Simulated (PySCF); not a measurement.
A side-by-side comparison of computed properties.

First species: C4H10S2Si3.
SMILES: `[SiH3]S[SiH2][SiH2]c1cccs1`

Second species: C₅H₁₁NO.
SMILES: `CCN(C=O)CC`

Levels: PBE0/pcSseg-1 for dipole moment, HOMO energy, LUMO energy and HOMO–LUMO gap; GFN2-xTB for rotational constant A and rotational constant C. Geometries: GFN2-xTB. All species are isolated and taken at one optimised geometry, non-relativistic unless stated. Electronic properties by PySCF.

The conformers computed, where there is a choice (atom-mapped SMILES and torsion angles):
- `[SiH3:1][S:2][SiH2:3][SiH2:4][c:5]1[cH:6][cH:7][cH:8][s:9]1`: Si1–S2–Si3–Si4 180°, S2–Si3–Si4–C5 180°, Si3–Si4–C5–C6 -6°
- `[CH3:1][CH2:2][N:3]([CH:4]=[O:5])[CH2:6][CH3:7]`: C1–C2–N3–C4 95°, C2–N3–C4–O5 1°, C2–N3–C6–C7 -85°

(1) Which has the higher rotational constant C?

(2) Which has the higher HOMO–LUMO gap?

(3) Which of the two has the higher LUMO energy, and by how much?

(4) Which of the two has the higher rotational constant A, and by how much?

(5) Which of the two has the higher dipole moment, and by how much?

(6) Which of the two has the higher HOMO energy, and by how much?

## Answers

(1) The second: 1.457 GHz against 0.232 GHz, a difference of 1.225 GHz.

(2) The second: 7.82 eV against 6.15 eV, a difference of 1.67 eV.

(3) The second: 0.83 eV against -0.96 eV, a difference of 1.79 eV.

(4) The second: 3.073 GHz against 2.706 GHz, a difference of 0.367 GHz.

(5) The second: 4.11 D against 2.20 D, a difference of 1.91 D.

(6) The second: -6.99 eV against -7.11 eV, a difference of 0.12 eV.

On the first: The dipole equals about 7.3 × 10⁻³⁰ C·m (1 D = 3.33564 × 10⁻³⁰ C·m).

On the second: In atomic units the dipole is 1.62 e·bohr (1 au = 2.5417 D).

Time and hardware: of two timed runs behind this (PBE0/pcSseg-1 NMR shielding; inputs of 18 to 19 atoms), the shorter took 37 s of wall time and the longer 98 s, on one thread of Arm Neoverse N1 (where recorded). Some hosts were shared with other jobs.
